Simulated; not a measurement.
Reactions of C4H8Si, SMILES `C#CCC[SiH3]`.

Isolated molecules relaxed with PBE0-D4/def2-TZVP; ΔE leaves out vibrations. CBS: MP2 limit from def2 TZ/QZ plus the TZ coupled-cluster correction, frozen cores. This one scheme is used for every species. DFT in def2-TZVPP. For Ge outer-core shells are correlated without core-valence functions, which leaves a few kJ/mol of doubt a bond. Scalar relativity is left out up to krypton. Each species was taken in one conformer, which may not be the lowest.

```json
{"reaction": "`C#CCC[SiH3]` + `SS[SiH]1CO1` → `[SiH3]S[SiH]1CO1` + `C#CCCS`", "ωB97X-V (eV)": "-0.67", "B2PLYP (eV)": "-0.64", "HF/CBS(def2) (eV)": "-0.70"}
{"reaction": "`C#CCC[SiH3]` + HCl → `C#CCCCl` + SiH₄", "ωB97X-V (eV)": "0.46", "B2PLYP (eV)": "0.45", "HF/CBS(def2) (eV)": "0.39"}
{"reaction": "`C#CCC[SiH3]` + `SS` → `[SiH3]CCSS` + acetylene", "ωB97X-V (eV)": "0.15", "B2PLYP (eV)": "0.19", "HF/CBS(def2) (eV)": "0.34"}
{"reaction": "`C#CCC[SiH3]` + H₂O → `C#CO` + `CC[SiH3]`", "ωB97X-V (eV)": "0.71", "B2PLYP (eV)": "0.74", "HF/CBS(def2) (eV)": "0.72"}
{"reaction": "`C#CCC[SiH3]` + `SSS` → `[SiH3]CSSS` + `C#CC`", "ωB97X-V (eV)": "-0.11", "B2PLYP (eV)": "-0.12", "HF/CBS(def2) (eV)": "0.00"}
{"reaction": "`C#CCC[SiH3]` + `OCCO` → `OCCO[SiH3]` + `C#CCC`", "ωB97X-V (eV)": "-1.03", "B2PLYP (eV)": "-1.08", "HF/CBS(def2) (eV)": "-1.25"}
{"reaction": "`C#CCC[SiH3]` + `C[CH2][GeH3]` → `C#CC[CH2][GeH3]` + `CC[SiH3]`", "ωB97X-V (eV)": "0.00", "B2PLYP (eV)": "0.00", "HF/CBS(def2) (eV)": "0.00"}
{"reaction": "`C#CCC[SiH3]` + `SC1CO1` → `[SiH3]SC1CO1` + `C#CCC`", "ωB97X-V (eV)": "-0.71", "B2PLYP (eV)": "-0.72", "HF/CBS(def2) (eV)": "-0.74"}
{"reaction": "`C#CCC[SiH3]` + `OCF` → `C#CCOCF` + `C[SiH3]`", "ωB97X-V (eV)": "0.30", "B2PLYP (eV)": "0.30", "HF/CBS(def2) (eV)": "0.28"}
{"reaction": "`C#CCC[SiH3]` + `C=[CH][Al]([F])[F]` → `C=[CH][Al]([F])[SiH3]` + `C#CCCF`", "ωB97X-V (eV)": "2.51", "B2PLYP (eV)": "2.64", "HF/CBS(def2) (eV)": "2.63"}
```

Question: Give the CCSD(T)/CBS values in the same order. (Estimate.)

Answer: Computed: -0.68, 0.50, 0.09, 0.88, -0.13, -1.03, -0.01, -0.72, 0.36, 2.67 eV.

Largest T1 diagnostic: 0.014, for `SSS`.

Wall-clock times of runs on species here (2 to 13 atoms): PBE0-D4/def2-TZVPP single point (29 runs), 0.2 to 6 s each on 2 to 4 threads, plus one NVIDIA H100 GPU for one of the runs; wB97X-V/def2-TZVPP single point (29 runs), 0.5 to 13 s each on 2 to 4 threads, plus one NVIDIA H100 GPU for one of the runs; PBE0-D4/def2-TZVP vibrational analysis (18 runs), 0.8 s to 2.8 min each on 2 to 4 threads; CCSD(T)/def2-TZVPP single point (29 runs), 0.25 s to 6 min each on 2 to 4 threads, plus one NVIDIA H100 GPU for 2 of the runs. They ran on various AMD EPYC, Arm Neoverse and Intel Xeon processors (where recorded). Some hosts and some GPUs were shared, so the times are rough. The program was a development build.
